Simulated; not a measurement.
Isolated molecules relaxed with PBE0-D4/def2-TZVP; ΔE leaves out vibrations. CCSD(T)/CBS adds triple-zeta CCSD(T) − MP2 to the extrapolated MP2 energy (def2 sets, frozen cores). Functionals use def2-TZVPP. B3LYP here is the variant with VWN-RPA as its local correlation; programs differ in this. One conformer a species, not always the lowest.

`C[Si]1(Cl)CC1` + `BNCO` → `BNCOC` + `Cl[SiH]1CC1`  (substitution at a C–Si bond)

```csv
level,ΔE (kcal/mol),difference from CCSD(T)/CBS
r2SCAN-D4,23.6,-0.3
PBE0-D4,23.8,-0.1
B3LYP-D4,22.5,-1.4
ωB97X-V,22.4,-1.5
PBE,22.8,-1.1
r2SCAN,23.5,-0.4
PBE0,23.3,-0.6
B3LYP,21.6,-2.3
MP2/def2-TZVPP,24.8,0.9
SCS-MP2/def2-TZVPP,23.0,-0.9
CCSD/def2-TZVPP,23.0,-0.9
CCSD(T)/def2-TZVPP,23.2,-0.7
HF/def2-QZVPP,20.1,-3.8
MP2/def2-QZVPP,25.1,1.2
HF/CBS(def2),20.1,-3.8
MP2/CBS(def2),25.5,1.6
CCSD(T)/CBS,23.9,0
```

Largest T1 diagnostic among the species: 0.012.

In def2-TZVPP, CCSD(T) changes the Hartree–Fock value by +3.0 kcal/mol (the triples alone add +0.3 kcal/mol) and MP2 changes it by +4.6 kcal/mol. The D4 term adds +0.9 kcal/mol with B3LYP and +0.5 kcal/mol with PBE0; it sums over pairs of atoms, weighted by their polarisabilities, and B3LYP, whose exchange is more repulsive, gets the larger term.

CCSD(T)/CBS has its own doubt, a few kJ/mol and more with outer-core shells, so smaller differences from it don't rank the levels.

Wall times of runs on species here (9 to 13 atoms): PBE0-D4/def2-TZVPP single point (4 runs), 2.9 to 4.1 s each on 2 to 4 threads; PBE0-D4/def2-TZVP vibrational analysis (2 runs), 1.9 to 2.7 min each on 2 threads. They ran on Arm Neoverse V1 or Arm Neoverse V2. The hosts were shared, and the program was a development build.
